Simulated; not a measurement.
Lu54+, configuration [Ne] 3s2 3p5.

Calculated with a radial shooting solver on a logarithmic mesh with Libxc functionals: Dirac Kohn-Sham, PBE, spin-unpolarised, spherical densities, finite nucleus; open shells fill j = l - 1/2 first; Fermi nuclear charge, rms radius 5.37 fm.

Energy parts (hartree):
part                       energy
total                 -11615.0817
kinetic                13235.3240
electron-nucleus      -26009.3819
Hartree                 1323.0926
exchange-correlation    -164.1163

Orbitals (lengths in bohr, moments of r in powers of bohr; r(90%) holds 90 % of the orbital's charge):
orbital  occ.  eigenvalue (hartree)  r(90%)  small-component weight
1s1/2       2             -2464.589  0.0351                7.11e-02
2s1/2       2             -534.3852   0.125                1.63e-02
2p1/2       2             -517.9510   0.110                1.63e-02
2p3/2       4             -476.1064   0.120                1.49e-02
3s1/2       2             -209.3589   0.287                6.22e-03
3p1/2       2             -203.1601   0.276                6.15e-03
3p3/2       3             -192.4081   0.291                5.79e-03

The highest occupied level is 3p3/2 at -5235.7 eV. Summed over all electrons, <r^2> = 0.3564 bohr^2, which gives a Langevin (diamagnetic) susceptibility term of -0.282 x 10^-6 cm^3/mol. The electron density at the nucleus is 1.111e+06 e/bohr^3. The density falls to 0.001 e/bohr^3 at r = 0.60 bohr. For comparison, the ionisation energy in NIST's Atomic Spectra Database is 5282 eV (theoretical). In exact Kohn-Sham theory the highest level is minus the ionisation energy, but local and semilocal functionals leave it too shallow, through self-interaction and a potential that decays too fast; potentials with the right tail come closer.

Beside tabulated values, note that spin-unpolarised runs miss the spin-polarisation part of the exchange energy of open shells.

Time and hardware: the calculation behind this took 0.06 s (wall time) on one thread (processor not recorded).
